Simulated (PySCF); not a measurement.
C₆H₉N.
Numbering: `[N:1]#[C:2][CH:3]1[CH2:4][CH2:5][CH2:6][CH2:7]1` (hydrogens: H8 on C3; H9, H10 on C4; H11, H12 on C5; H13, H14 on C6; H15, H16 on C7)

The same species was optimised twice, with GFN2-xTB and with PBE0-D3(BJ)/def2-SVP (PySCF), and the same property calculations (PySCF, gas phase) were run on both structures.

| coordinate | GFN2-xTB | PBE0-D3(BJ)/def2-SVP | change |
| --- | --- | --- | --- |
| C2–C3 (Å) | 1.441 | 1.459 | +0.018 |
| N1≡C2 (Å) | 1.144 | 1.158 | +0.014 |
| C3–C7 (Å) | 1.549 | 1.559 | +0.010 |
| C3–C4 (Å) | 1.546 | 1.553 | +0.007 |
| C4–C5 (Å) | 1.526 | 1.525 | -0.001 |
| C6–C7 (Å) | 1.530 | 1.531 | +0.001 |
| C5–C6 (Å) | 1.525 | 1.525 | 0.000 |
| C2–C3–C4 (°) | 110.5 | 112.0 | +1.5 |
| C2–C3–C7 (°) | 110.4 | 111.6 | +1.2 |
| C4–C3–C7 (°) | 106.1 | 105.5 | -0.6 |
| C5–C6–C7 (°) | 103.5 | 103.7 | +0.2 |
| N1–C2–C3 (°) | 178.8 | 179.0 | +0.2 |
| C4–C5–C6 (°) | 103.0 | 102.9 | -0.1 |
| C3–C7–C6 (°) | 105.2 | 105.3 | +0.1 |
| C3–C4–C5 (°) | 104.5 | 104.5 | 0.0 |

Rotational constants: A = 5318, B = 2014, C = 1746 MHz (GFN2-xTB) against A = 5312, B = 1959, C = 1702 MHz (PBE0-D3(BJ)/def2-SVP). Point groups within 0.08 Å: C1 and C1.

On the GFN2-xTB structure: HOMO (eV) -9.03 [PBE0/pcSseg-1]; LUMO (eV) 0.57 [PBE0/pcSseg-1]; dipole (D) 4.27 [PBE0/pcSseg-1]; GIAO shielding of N1 (ppm) -26.0 [PBE0/pcSseg-1]; GIAO shielding of C2 (ppm) 57.2 [PBE0/pcSseg-1]; GIAO shielding of C3 (ppm) 161.5 [PBE0/pcSseg-1]; GIAO shielding of C4/C7 (mean) (ppm) 150.8 [PBE0/pcSseg-1]; GIAO shielding of C5/C6 (mean) (ppm) 155.9 [PBE0/pcSseg-1].

**Question.** What do these properties become on the PBE0-D3(BJ)/def2-SVP structure?

**Answer.** 
```csv
property,level,on GFN2-xTB,on PBE0-D3(BJ)/def2-SVP,change
HOMO (eV),PBE0/pcSseg-1,-9.03,-9.00,+0.03
LUMO (eV),PBE0/pcSseg-1,0.57,0.51,-0.06
dipole (D),PBE0/pcSseg-1,4.27,4.31,+0.04
"energy, GFN2-xTB geometry as zero (kcal/mol)",PBE0/pcSseg-1,0.0,-0.6,-0.6
GIAO shielding of N1 (ppm),PBE0/pcSseg-1,-26.0,-33.9,-7.9
GIAO shielding of C2 (ppm),PBE0/pcSseg-1,57.2,54.9,-2.3
GIAO shielding of C3 (ppm),PBE0/pcSseg-1,161.5,158.1,-3.4
GIAO shielding of C4/C7 (mean) (ppm),PBE0/pcSseg-1,150.8,149.8,-1.0
GIAO shielding of C5/C6 (mean) (ppm),PBE0/pcSseg-1,155.9,154.7,-1.2
```

The heavy atoms differ by 0.027 Å rms after alignment. Among bonds between heavy atoms C2–C3 changes most (+0.018 Å). Changes are differences of the printed values. Neither structure is proved a minimum here.

Wall-clock times with 16 atoms in the input: PBE0/pcSseg-1 NMR shielding (2 runs), 16 to 19 s each; PBE0-D3(BJ)/def2-SVP geometry optimisation, 26 s. They ran on one thread (processor not recorded). Each time covers all that its run computed.
